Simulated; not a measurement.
What each rung costs, and what it gives

The pair of Br⁻ (SMILES [Br-], atom 1) and CH3NO (SMILES NC=O, atoms 2–7), both closed shells, in one local arrangement (a lower one may exist), relaxed at PBE0-D4/def2-TZVPD:

Br1  (-1.354, 1.734, -2.518)
N2  (-0.134, 0.179, 0.095)
C3  (0.588, -0.760, 0.704)
O4  (1.249, -1.639, 0.182)
H5  (-0.244, 0.305, -0.918)
H6  (-0.639, 0.852, 0.643)
H7  (0.534, -0.670, 1.812)
(Å)

Interaction energies are counterpoise-corrected; the time is that of the whole pair.

Computed with an electronic-structure code (basis: as named in each row); correlated methods freeze the cores. Filled d shells of the heavier atoms are correlated. The def2 sets are not built for correlating such inner shells, so the correlated values are less sure here. B3LYP uses VWN-RPA correlation. Extrapolation: Hartree–Fock as exp(−7.88 √X), correlation as X^−2.97.

Times are rough, for one single point on 4 threads of a shared host (Arm Neoverse V1).

The estimate by CCSD(T) at an estimated basis limit (MP2 extrapolated from triple and quadruple zeta, plus CCSD(T) − MP2 in triple zeta) is -0.732 eV.

| method | basis | time (s) | interaction energy (eV) | method less estimate |
| --- | --- | --- | --- | --- |
| HF | STO-3G | under 1 | -0.500 | 0.232 |
| PBE-D4 | STO-3G | under 1 | -0.928 | -0.197 |
| SPW92 | def2-SVP | under 1 | -0.962 | -0.231 |
| PBE-D4 | def2-SVP | under 1 | -0.852 | -0.121 |
| B3LYP-D4 | 6-31G | under 1 | -0.736 | -0.004 |
| PBE0-D4 | def2-SVP | under 1 | -0.821 | -0.089 |
| PBE-D4 | def2-TZVPPD | 2 | -0.760 | -0.028 |
| revPBE-D4 | def2-TZVPPD | 2 | -0.738 | -0.006 |
| BLYP-D4 | def2-TZVPPD | 2 | -0.721 | 0.011 |
| PBE0-D4 | def2-TZVPPD | 2 | -0.748 | -0.016 |
| HSE06-D4 | def2-TZVPPD | 2 | -0.748 | -0.016 |
| B3LYP-D4 | def2-TZVPPD | 2 | -0.725 | 0.006 |
| wB97M-V | def2-SVP | 3 | -0.781 | -0.049 |
| CCSD(T) | def2-SVP | 3 | -0.668 | 0.064 |
| r2SCAN-D4 | def2-TZVPPD | 3 | -0.741 | -0.010 |
| B2PLYP | def2-TZVPPD | 5 | -0.678 | 0.053 |
| wB97X-V | def2-TZVPPD | 6 | -0.712 | 0.019 |
| B97M-V | def2-TZVPPD | 8 | -0.716 | 0.016 |
| wB97M-V | def2-TZVPPD | 8 | -0.713 | 0.018 |
| MP2 | def2-QZVPPD | 14 | -0.727 | 0.005 |
| CCSD(T) | def2-TZVPPD | 130 | -0.690 | 0.041 |

No T1 diagnostic of these runs exceeds 0.017.
